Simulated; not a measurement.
PBE against PBE0 for W(O)3, multiplicity 1. Each level is taken at its own relaxed geometries (where no basis is named, def2-TZVP with def2 ECPs; DFT functionals carry a dispersion term only where D3 is named).

The structure compared is the lowest at PBE0 among those that both levels reach and that pass the checks made (modes over 15 cm⁻¹, clear bonding, no singlet with degenerate open orbitals and, where defined, T1 under 0.022 for singlets or 0.03 for open shells and <S²> within 0.1 of the pure value). Its geometry at PBE0:

```xyz
4

W      0.1926     0.3322     0.2698
O      1.3726    -0.4462    -0.7025
O     -0.5741    -0.8760     1.2164
O     -0.9911     0.9901    -0.7836
```
Charge 0, spin multiplicity 1.

```csv
quantity,PBE,PBE0,PBE − PBE0
mean O–W bond (Å),1.737,1.716,+0.021
highest mode (cm⁻¹),989,1053,-64
harmonic zero-point energy (kcal/mol),5.42,5.68,-0.27
```

The ab initio and DFT runs are restricted. Only some starts were tried; other isomers or loose complexes may lie lower. Modes are matched by rank, not by symmetry. 

PBE0 is itself an approximate functional, so these are differences between two approximations. Differences are taken before rounding.
Like structures have the same bonds, angles within 12° and torsions within 30°; open shells and d-metal species must also agree within 0.045 Å and 12 % in the top mode, and such a diatomic may not be both longer by over 0.015 Å and stiffer by over 3 % at one level, to screen out the grossest mismatches of electronic state.
Spin–orbit coupling is left out, which matters for heavy atoms.
Bonds are judged by distance (1.2 times the sum of covalent radii, 1.32 for bridging hydrogen, 1.5 where pieces are held stiffly; atoms across a flat four-ring of two O, N, S or halogen bridges, and doubly bridged s-block atoms, are not joined).
